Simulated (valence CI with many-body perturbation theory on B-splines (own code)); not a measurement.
**Rn54+: electric-dipole lines**

Level of theory: relativistic CI+MBPT: four valence electrons over a frozen Dirac-Fock core [Ar] 3d10, radial functions for each j: 11 s, 11 p, 10 d, 8 f, 5 g, 2 h, with the one-electron correlation potential Σ1 (screened to all orders), the two-electron term Σ2, the three-electron term Σ3, Breit, model QED; selected single and double excitations, second order for the rest, scaled by the run's own slope (own B-spline code, finite nucleus).

The last digits are not significant, and no measured levels were compared; by estimate large intervals hold to a few tenths of a per cent, small ones and those within an open d or f shell to about a per cent. Among the levels kept, up to 430 cm⁻¹ of a level comes from second order outside the variational space, and about a tenth of that is noise between levels of different J, which matters for small intervals.

Lines 101 to 150 of 583 in falling wavelength, among levels below 8642.9 × 10³ cm⁻¹, chosen from the strongest by gf and those to the six lowest levels. Wavelengths and rates use the calculated energies. Electric multipoles are in the length gauge, E1 and E2 with the static RPA response of the core. Weak lines are less certain than strong ones. Lines between different terms over intervals too small for the method are left out, as are lines whose strength nearly cancels. Where a level lies close to another of its J and parity, the split of strength between their lines is uncertain. The highest levels of a list are the least certain.

Levels are named by their leading jj configuration (3d3/2^4 stands for four electrons in 3d with j = 3/2), which in mixed levels can hold well under half, so a name can repeat and another be missing. Letters in brackets count levels of one name in rising energy.

```
λ vac (Å)                           Upper                           Lower   A (s⁻¹)  S (a.u.)
    53.67  (4s 4p1/2 4d3/2 4d5/2) J=4 [b]  (4s 4p1/2 4p3/2 4d3/2) J=3 [c]  7.07e+10  4.86e-02
    53.66  (4s 4p1/2 4p3/2 4f7/2) J=5 [c]  (4s 4p1/2 4p3/2 4d5/2) J=4 [c]  7.72e+10  6.47e-02
    53.63  (4s 4p1/2 4p3/2 4f5/2) J=3 [b]  (4s 4p1/2 4p3/2 4d5/2) J=2 [a]  7.53e+10  4.01e-02
    53.57  (4s 4p1/2 4p3/2 4f7/2) J=3 [b]  (4s 4p1/2 4p3/2 4d5/2) J=3 [b]  8.08e+10  4.29e-02
    53.39          (4s 4p1/2^2 4f7/2) J=4          (4s 4p1/2^2 4d5/2) J=3  2.54e+11  1.72e-01
    53.36      (4s 4p1/2 4d5/2^2) J=2 [a]  (4s 4p1/2 4p3/2 4d5/2) J=1 [c]  1.43e+11  5.36e-02
    53.32          (4s^2 4p3/2 4f7/2) J=4          (4s^2 4p3/2 4d5/2) J=4  5.42e+10  3.65e-02
    53.09          (4s^2 4p3/2 4f7/2) J=3          (4s^2 4p3/2 4d5/2) J=2  2.83e+11  1.47e-01
    53.02  (4s 4p1/2 4p3/2 4f7/2) J=2 [b]  (4s 4p1/2 4p3/2 4d5/2) J=2 [b]  2.23e+11  8.20e-02
    53.02  (4s 4p1/2 4p3/2 4f7/2) J=4 [d]  (4s 4p1/2 4p3/2 4d5/2) J=3 [c]  1.48e+11  9.81e-02
    52.99  (4s 4p1/2 4d3/2 4d5/2) J=3 [b]  (4s 4p1/2 4p3/2 4d3/2) J=3 [c]  8.47e+10  4.35e-02
    52.92  (4s 4p1/2 4p3/2 4f5/2) J=3 [d]  (4s 4p1/2 4p3/2 4d5/2) J=3 [c]  5.55e+10  2.84e-02
    52.91  (4s 4p1/2 4p3/2 4d5/2) J=2 [b]      (4s 4p1/2 4p3/2^2) J=2 [b]  1.44e+11  5.27e-02
    52.31  (4s 4p1/2 4p3/2 4f7/2) J=2 [a]  (4s 4p1/2 4p3/2 4d5/2) J=2 [a]  1.44e+11  5.08e-02
    52.31  (4s 4p1/2 4d3/2 4d5/2) J=4 [a]      (4s 4p1/2 4p3/2 4d3/2) J=4  4.06e+10  2.58e-02
    52.20          (4s 4p1/2 4d5/2^2) J=3  (4s 4p1/2 4p3/2 4d5/2) J=2 [c]  3.67e+11  1.80e-01
    52.18  (4s 4p1/2 4p3/2 4f7/2) J=4 [c]  (4s 4p1/2 4p3/2 4d5/2) J=4 [b]  4.18e+10  2.63e-02
    52.17  (4s 4p1/2 4p3/2 4f5/2) J=4 [d]  (4s 4p1/2 4p3/2 4d5/2) J=3 [a]  6.81e+10  4.29e-02
    51.95      (4s 4p1/2 4p3/2 4f7/2) J=6      (4s 4p1/2 4p3/2 4d5/2) J=5  3.16e+11  2.84e-01
    51.89          (4s 4p1/2 4d5/2^2) J=1  (4s 4p1/2 4p3/2 4d5/2) J=2 [d]  1.33e+11  2.75e-02
    51.88  (4s 4p1/2 4p3/2 4f7/2) J=5 [c]  (4s 4p1/2 4p3/2 4d5/2) J=4 [b]  2.76e+11  2.10e-01
    51.85      (4s 4p1/2 4p3/2 4f7/2) J=1  (4s 4p1/2 4p3/2 4d5/2) J=1 [a]  1.30e+11  2.69e-02
    51.83  (4s 4p1/2 4p3/2 4f7/2) J=4 [a]  (4s 4p1/2 4p3/2 4d5/2) J=4 [a]  8.36e+10  5.17e-02
    51.76      (4s 4p1/2 4d5/2^2) J=2 [b]  (4s 4p1/2 4p3/2 4d5/2) J=3 [d]  1.16e+11  3.96e-02
    51.72      (4s 4p1/2 4d5/2^2) J=2 [a]  (4s 4p1/2 4p3/2 4d5/2) J=1 [b]  2.68e+11  9.14e-02
    51.72      (4s 4p1/2 4d5/2^2) J=4 [a]  (4s 4p1/2 4p3/2 4d5/2) J=3 [c]  4.27e+11  2.62e-01
    51.69          (4s^2 4p3/2 4f7/2) J=5          (4s^2 4p3/2 4d5/2) J=4  4.21e+11  3.16e-01
    51.65  (4s 4p1/2 4p3/2 4f7/2) J=5 [a]  (4s 4p1/2 4p3/2 4d5/2) J=4 [a]  3.15e+11  2.36e-01
    51.41      (4s 4p1/2 4d5/2^2) J=2 [b]  (4s 4p1/2 4p3/2 4d5/2) J=2 [c]  2.80e+11  9.40e-02
    51.41      (4s 4p1/2 4d5/2^2) J=4 [b]  (4s 4p1/2 4p3/2 4d5/2) J=3 [d]  9.20e+11  5.56e-01
    51.39  (4s 4p1/2 4p3/2 4f7/2) J=5 [b]      (4s 4p1/2 4p3/2 4d5/2) J=5  1.81e+11  1.33e-01
    51.27          (4s^2 4p3/2 4f5/2) J=4          (4s^2 4p3/2 4d5/2) J=4  1.20e+11  7.18e-02
    51.25  (4s 4p1/2 4p3/2 4f7/2) J=2 [c]  (4s 4p1/2 4p3/2 4d5/2) J=1 [a]  2.24e+11  7.42e-02
    51.24          (4s^2 4p3/2 4f7/2) J=2          (4s^2 4p3/2 4d5/2) J=2  3.37e+11  1.12e-01
    51.22       (4p1/2^2 4p3/2 4d5/2) J=2           (4p1/2^2 4p3/2^2) J=2  2.58e+11  8.54e-02
    51.14      (4s 4p3/2^2 4d5/2) J=1 [a]                (4s 4p3/2^3) J=2  2.97e+11  5.89e-02
    51.09      (4s 4p1/2 4d5/2^2) J=2 [b]  (4s 4p1/2 4p3/2 4d5/2) J=1 [c]  2.16e+11  7.12e-02
    51.08  (4s 4p1/2 4p3/2 4f7/2) J=3 [d]  (4s 4p1/2 4p3/2 4d5/2) J=2 [b]  1.23e+11  5.67e-02
    51.07  (4s 4p1/2 4p3/2 4d5/2) J=1 [a]          (4s 4p1/2 4p3/2^2) J=0  1.44e+11  2.84e-02
    51.07          (4s 4p1/2 4d5/2^2) J=5  (4s 4p1/2 4p3/2 4d5/2) J=4 [c]  5.79e+11  4.18e-01
    51.05          (4s^2 4d3/2 4d5/2) J=3          (4s^2 4p3/2 4d3/2) J=3  1.19e+11  5.47e-02
    51.05  (4s 4p1/2 4p3/2 4f7/2) J=4 [d]  (4s 4p1/2 4p3/2 4d5/2) J=3 [b]  2.61e+11  1.54e-01
    51.05          (4s 4p1/2^2 4d5/2) J=2          (4s 4p1/2^2 4p3/2) J=1  3.81e+11  1.25e-01
    51.04              (4s^2 4d5/2^2) J=2          (4s^2 4p3/2 4d5/2) J=1  5.41e+11  1.77e-01
    51.00  (4s 4p1/2 4d3/2 4d5/2) J=3 [b]  (4s 4p1/2 4p3/2 4d3/2) J=2 [b]  1.42e+11  6.49e-02
    50.92      (4s 4p3/2^2 4d5/2) J=3 [a]                (4s 4p3/2^3) J=2  5.95e+10  2.71e-02
    50.85          (4s 4p1/2 4d5/2^2) J=1      (4s 4p1/2 4p3/2 4d5/2) J=0  3.10e+11  6.04e-02
    50.82  (4s 4p1/2 4p3/2 4d5/2) J=3 [a]          (4s 4p1/2 4p3/2^2) J=3  1.05e+11  4.78e-02
    50.77  (4s 4p1/2 4p3/2 4f5/2) J=2 [d]  (4s 4p1/2 4p3/2 4d5/2) J=2 [a]  8.54e+10  2.76e-02
    50.71  (4s 4p1/2 4p3/2 4f5/2) J=2 [b]  (4s 4p1/2 4p3/2 4d3/2) J=1 [d]  9.22e+10  2.97e-02
```

A run of the calculation behind this needed 2.9 min (wall time) on one thread of Arm Neoverse V1. The host was shared with other jobs, which can slow a run.
